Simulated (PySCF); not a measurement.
Cartesian coordinates in Å; atom numbers follow the order of the lines, from 1:
```xyz
8

Cu    0.022    0.001   -2.688
C     0.024   -0.013   -0.864
N     0.020   -0.016    0.302
C     0.015   -0.018    1.708
H     0.291    0.977    2.084
H     0.736   -0.759    2.083
H    -0.988   -0.276    2.078
Cl    0.019    0.018   -4.787
```

Geometry: PBE0-D3(BJ)/def2-SVP; GIAO shifts from PySCF, gas phase, non-relativistic, averaged over equivalent atoms.

At PBE/pcSseg-1 (pcSseg-2 on Cu) (163 basis functions, 20 s wall time on 1 thread of an Arm Neoverse V2, shared host):
```csv
atoms,δ (ppm)
C2,133.7
C4,26.0
N3,154.7
H5/H6/H7,3.29
Cl8,-61.3
```

Shifts are taken against calculated references (same method and geometry level): 13C (180.03 ppm) and 1H (31.20 ppm) vs TMS; 15N (265.06 ppm) against NH3; 35Cl (933.68 ppm) vs HCl.

Question: What do these become at PBE0/pcSseg-1 (pcSseg-2 on Cu)?

Answer: 
| atoms | δ at PBE0/pcSseg-1 (pcSseg-2 on Cu) | change |
| --- | --- | --- |
| C2 | 145.2 | +11.5 |
| C4 | 26.3 | +0.3 |
| N3 | 164.1 | +9.4 |
| H5/H6/H7 | 3.32 | +0.03 |
| Cl8 | -114.9 | -53.6 |

Referencing at the same level of theory: 13C (σ = 184.41 ppm) and 1H (σ = 31.27 ppm) against TMS; 15N (σ = 265.67 ppm) against NH3; 35Cl (σ = 943.27 ppm) vs HCl.

The largest change is at Cl8 (chlorine bonded to Cu). Cost: 163 basis functions, 22 s wall time on 1 thread of an Arm Neoverse V2, shared host.

Experimental scales use liquid or dissolved standards, which lie at an offset from isolated NH3 (liquid NH3: subtract about 20 ppm). Unscaled 15N shifts of sp2 nitrogen come out 20 to 40 ppm too high even then.
